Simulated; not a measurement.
The numbers below are computed, except where a source is named.
Species: In2+. Configuration: [Kr] 4d10 5s1. Level of theory: scalar-relativistic Kohn-Sham, SOGGA, spin-polarised, spherical densities, point nucleus; open shells are filled with parallel spins first (spin-orbit coupling, left out, can overturn this in heavy ions) (a radial shooting solver on a logarithmic mesh with Libxc functionals).

Normalised radial functions P(r) = r R(r), r in bohr:

```
   r/bohr * 4p up, o 4d up, + 5s down (the largest magnitude, 1.19, reaches the edge; | marks zero, & curves that meet)
  0.00433                             &+
 0.006724                             o*+
  0.01036                             o*+
  0.01595                             o &
  0.02457                             o +  *
  0.03785                             +o     *
   0.0583                           + | o       *
  0.08981                         +   |    o  *
   0.1394                            &|        o
   0.2148                *            |    +      o
   0.3309                  *          |   + o
   0.5096                    o   +    |           *
    0.785        o             +      |                          *
    1.209         o                   |     +           *
    1.863                  o          |    *           +
    2.892                          o  |*           +
    4.455                             &   +
    6.861                             &
```

4p up: eigenvalue -96.030 eV, 2 radial nodes at r = 0.132, 0.418 bohr, <r> = 0.922 bohr, 90 % of the charge inside 1.36 bohr. 4d up: eigenvalue -36.544 eV, 1 radial node at r = 0.401 bohr, <r> = 1.17 bohr, 90 % of the charge inside 1.83 bohr. 5s down (empty): eigenvalue -22.861 eV, 4 radial nodes at r = 0.0372, 0.148, 0.401, 1.02 bohr, <r> = 2.33 bohr, 90 % of the charge inside 3.39 bohr.

The calculation behind this took 0.32 s (wall time) on one thread (processor not recorded).
